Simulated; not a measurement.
Kinetic energies: the exact non-interacting value of the Kohn-Sham orbitals and orbital-free approximations, in hartree. Species: Tb4+ [Xe] 4f7; P4+ [Ne] 3s1; Be [He] 2s2; He [He]; Ba+ [Xe] 6s1. Calculated with a radial shooting solver on a logarithmic mesh with Libxc functionals: non-relativistic Kohn-Sham, exchange-only LDA, spin-polarised, spherical densities, point nucleus. Every spin shell is full or empty, so the densities are truly spherical. Functionals are evaluated on that one density, not self-consistently.

\begin{tabular}{lrrrrr}
functional & Tb4+ & P4+ & Be & He & Ba+ \\ \hline
exact & 11213.6 & 334.948 & 14.2233 & 2.72364 & 7874.58 \\
Thomas-Fermi & 10656 & 310.11 & 12.766 & 2.4110 & 7468.6 \\
TF + vW & 14927 & 520.43 & 26.073 & 5.1347 & 10620 \\
LC94 & 11212 & 335.67 & 14.240 & 2.7054 & 7876.9 \\
APBEK & 11216 & 336.08 & 14.241 & 2.7039 & 7880.5 \\
revAPBEK & 11234 & 337.37 & 14.358 & 2.7279 & 7893.7 \\
Perdew 92 & 11132 & 333.52 & 14.248 & 2.7143 & 7819.4 \\
Pearson & 11110 & 329.53 & 13.629 & 2.5841 & 7802.0 \\
LKT & 13149 & 442.38 & 21.948 & 4.3186 & 9316.8 \\
PG1 & 12726 & 422.47 & 20.891 & 4.1088 & 9004.6 \\
\end{tabular}

Timing: 5 timed runs behind this needed 0.1 to 0.33 s of wall time each (median 0.15 s), on one thread (processor not recorded).
